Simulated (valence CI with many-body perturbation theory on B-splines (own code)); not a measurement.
Forbidden lines of Ts CXIII

Level of theory: relativistic CI+MBPT: three valence electrons over a frozen Dirac-Fock core [He], a basis of 11 s, 11 p, 10 d, 8 f, 5 g, 2 h functions for each j, with the one-electron correlation potential Σ1 (screened to all orders), the two-electron term Σ2, the three-electron term Σ3, Breit, model QED; selected single and double excitations, second order for the rest, scaled by the run's own slope (own B-spline code, finite nucleus).

No measured spectrum was set against this ion. As an estimate, large intervals hold to a few tenths of a per cent, small ones and those within an open d or f shell to about a per cent. The start configuration was taken from a lighter ion of the sequence.

Lines 51 to 100 of 119 in falling wavelength, among levels below 56301 eV, chosen from the decays that carry over 1 % of a level's rate. Wavelengths and rates use the calculated energies. Electric multipoles are in the length gauge, E1 and E2 with the static RPA response of the core. S is in atomic units (e²a₀⁴ for E2 and M2, e²a₀⁶ for E3), for M1 in squared Bohr magnetons. Weak lines are less certain than strong ones. Lines between different terms over intervals too small for the method are left out, as are lines whose strength nearly cancels.

Levels are named by their leading jj configuration (3d3/2^4 stands for four electrons in 3d with j = 3/2), which in mixed levels can hold well under half, so a name can repeat and another be missing. Letters in brackets count levels of one name in rising energy.

| λ vac (Å) | Upper | Lower | Type | A (s⁻¹) | S (a.u.) |
| --- | --- | --- | --- | --- | --- |
| 0.3544 | (2s 2p1/2 4f7/2) J=7/2 [b] | (2s 2p1/2 2p3/2) J=5/2 | E2 | 2.50e+13 | 1.00e-06 |
| 0.3541 | (2s^2 4f7/2) J=7/2 | (2s^2 2p3/2) J=3/2 | E2 | 1.09e+14 | 4.35e-06 |
| 0.3208 | (2s^2 5p3/2) J=3/2 | (2s^2 2p3/2) J=3/2 | E2 | 4.78e+12 | 5.80e-08 |
| 0.3207 | (2p1/2^2 5f5/2) J=5/2 | (2p1/2^2 2p3/2) J=3/2 | E2 | 1.79e+13 | 3.25e-07 |
| 0.3203 | (2s 2p1/2 5f7/2) J=7/2 [a] | (2s 2p1/2 2p3/2) J=3/2 [b] | E2 | 2.05e+13 | 4.95e-07 |
| 0.3201 | (2s 2p1/2 5f7/2) J=5/2 | (2s 2p1/2 2p3/2) J=1/2 | E2 | 4.87e+13 | 8.76e-07 |
| 0.3200 | (2s 2p1/2 5f7/2) J=7/2 [b] | (2s 2p1/2 2p3/2) J=3/2 [b] | E2 | 4.04e+13 | 9.70e-07 |
| 0.3200 | (2s 2p1/2 5f7/2) J=5/2 | (2s 2p1/2 2p3/2) J=3/2 [b] | E2 | 1.56e+13 | 2.80e-07 |
| 0.3200 | (2p1/2^2 5f7/2) J=7/2 | (2p1/2^2 2p3/2) J=3/2 | E2 | 7.42e+13 | 1.78e-06 |
| 0.3193 | (2s 2p1/2 5f5/2) J=7/2 | (2s 2p1/2 2p3/2) J=5/2 | E2 | 1.46e+13 | 3.45e-07 |
| 0.3191 | (2s^2 5f5/2) J=5/2 | (2s^2 2p3/2) J=3/2 | E2 | 1.84e+13 | 3.25e-07 |
| 0.3187 | (2s 2p1/2 5f7/2) J=7/2 [a] | (2s 2p1/2 2p3/2) J=3/2 [a] | E2 | 5.45e+13 | 1.28e-06 |
| 0.3186 | (2s 2p1/2 5f7/2) J=9/2 | (2s 2p1/2 2p3/2) J=5/2 | E2 | 7.61e+13 | 2.23e-06 |
| 0.3186 | (2s 2p1/2 5f7/2) J=7/2 [b] | (2s 2p1/2 2p3/2) J=5/2 | E2 | 1.74e+13 | 4.08e-07 |
| 0.3184 | (2s 2p1/2 5f7/2) J=7/2 [b] | (2s 2p1/2 2p3/2) J=3/2 [a] | E2 | 1.68e+13 | 3.92e-07 |
| 0.3184 | (2s^2 5f7/2) J=7/2 | (2s^2 2p3/2) J=3/2 | E2 | 7.53e+13 | 1.76e-06 |
| 0.3110 | (2s 2p1/2 3p3/2) J=3/2 [a] | (2s 2p1/2^2) J=1/2 | E2 | 8.86e+12 | 9.20e-08 |
| 0.3110 | (2s 2p1/2 3p3/2) J=3/2 [a] | (2s 2p1/2^2) J=1/2 | M1 | 5.37e+12 | 2.40e-02 |
| 0.3108 | (2s 2p1/2 3p3/2) J=5/2 | (2s 2p1/2^2) J=1/2 | E2 | 2.32e+13 | 3.60e-07 |
| 0.3091 | (2s^2 3p3/2) J=3/2 | (2s^2 2p1/2) J=1/2 | E2 | 3.14e+13 | 3.16e-07 |
| 0.3091 | (2s^2 3p3/2) J=3/2 | (2s^2 2p1/2) J=1/2 | M1 | 7.14e+12 | 3.13e-02 |
| 0.3090 | (2s 2p3/2 3p3/2) J=7/2 | (2s 2p1/2 2p3/2) J=5/2 | E2 | 1.11e+13 | 2.23e-07 |
| 0.3090 | (2s 2p3/2 3p3/2) J=7/2 | (2s 2p1/2 2p3/2) J=5/2 | M1 | 7.58e+12 | 6.64e-02 |
| 0.3088 | (2s 2p3/2 3p3/2) J=3/2 [a] | (2s 2p1/2 2p3/2) J=5/2 | E2 | 2.26e+13 | 2.27e-07 |
| 0.3088 | (2s 2p3/2 3p3/2) J=7/2 | (2s 2p1/2 2p3/2) J=3/2 [a] | E2 | 1.83e+13 | 3.68e-07 |
| 0.3086 | (2s 2p3/2 3p3/2) J=5/2 [a] | (2s 2p1/2 2p3/2) J=5/2 | E2 | 1.83e+13 | 2.75e-07 |
| 0.3084 | (2s 2p3/2 3p3/2) J=1/2 [b] | (2s 2p1/2 2p3/2) J=3/2 [b] | E2 | 2.63e+13 | 1.31e-07 |
| 0.3071 | (2s 2p1/2 3d3/2) J=3/2 [a] | (2s^2 2p1/2) J=1/2 | E2 | 8.72e+13 | 8.51e-07 |
| 0.3069 | (2p1/2 2p3/2 3d3/2) J=5/2 [a] | (2s 2p1/2 2p3/2) J=1/2 | E2 | 6.97e+13 | 1.02e-06 |
| 0.3069 | (2s 2p1/2 3d3/2) J=5/2 | (2s^2 2p1/2) J=1/2 | E2 | 2.43e+14 | 3.54e-06 |
| 0.3068 | (2p1/2 2p3/2 3d3/2) J=7/2 | (2s 2p1/2 2p3/2) J=3/2 [b] | E2 | 1.71e+14 | 3.31e-06 |
| 0.3067 | (2p1/2^2 3d3/2) J=3/2 | (2s 2p1/2^2) J=1/2 | E2 | 3.04e+14 | 2.95e-06 |
| 0.3063 | (2s 2p3/2 3d3/2) J=5/2 [a] | (2s^2 2p3/2) J=3/2 | E2 | 1.36e+14 | 1.97e-06 |
| 0.3062 | (2s 2p3/2 3d3/2) J=7/2 | (2s^2 2p3/2) J=3/2 | E2 | 2.28e+14 | 4.39e-06 |
| 0.3056 | (2p1/2 2p3/2 3d3/2) J=5/2 [a] | (2s 2p1/2 2p3/2) J=5/2 | E2 | 1.14e+14 | 1.63e-06 |
| 0.3055 | (2p1/2 2p3/2 3d3/2) J=7/2 | (2s 2p1/2 2p3/2) J=5/2 | E2 | 1.21e+14 | 2.31e-06 |
| 0.3054 | (2p1/2 2p3/2 3d3/2) J=5/2 [a] | (2s 2p1/2 2p3/2) J=3/2 [a] | E2 | 1.05e+14 | 1.50e-06 |
| 0.3053 | (2p1/2 2p3/2 3d3/2) J=3/2 [a] | (2s 2p1/2 2p3/2) J=3/2 [a] | E2 | 2.29e+14 | 2.17e-06 |
| 0.3053 | (2p1/2 2p3/2 3d3/2) J=3/2 [b] | (2s 2p1/2 2p3/2) J=5/2 | E2 | 2.64e+14 | 2.50e-06 |
| 0.3052 | (2p1/2 2p3/2 3d3/2) J=1/2 [a] | (2s 2p1/2 2p3/2) J=3/2 [a] | E2 | 2.76e+14 | 1.31e-06 |
| 0.3051 | (2p1/2 2p3/2 3d3/2) J=1/2 [b] | (2s 2p1/2 2p3/2) J=5/2 | E2 | 2.97e+14 | 1.40e-06 |
| 0.3047 | (2s 2p3/2 3d3/2) J=1/2 [b] | (2s^2 2p3/2) J=3/2 | E2 | 1.97e+14 | 9.26e-07 |
| 0.3005 | (2s 2p1/2 3d5/2) J=5/2 [b] | (2s^2 2p1/2) J=1/2 | E2 | 3.22e+14 | 4.23e-06 |
| 0.3004 | (2s 2p1/2 3d5/2) J=3/2 | (2s^2 2p1/2) J=1/2 | E2 | 3.79e+14 | 3.32e-06 |
| 0.3004 | (2p1/2^2 3d5/2) J=5/2 | (2s 2p1/2^2) J=1/2 | E2 | 2.98e+14 | 3.91e-06 |
| 0.2532 | (2s 2p1/2 4p3/2) J=3/2 [a] | (2s 2p1/2^2) J=1/2 | E2 | 6.06e+12 | 2.26e-08 |
| 0.2531 | (2s 2p1/2 4p3/2) J=5/2 | (2s 2p1/2^2) J=1/2 | E2 | 1.16e+13 | 6.47e-08 |
| 0.2520 | (2s^2 4p3/2) J=3/2 | (2s^2 2p1/2) J=1/2 | E2 | 1.49e+13 | 5.39e-08 |
| 0.2512 | (2s 2p1/2 4f5/2) J=5/2 [a] | (2s 2p1/2^2) J=1/2 | E2 | 4.26e+13 | 2.28e-07 |
| 0.2510 | (2s 2p1/2 4f5/2) J=5/2 [b] | (2s 2p1/2^2) J=1/2 | E2 | 5.44e+13 | 2.90e-07 |

The calculation behind this took 1.9 min (wall time) on one thread of Arm Neoverse V2. The host was shared with other jobs, which can slow a run.
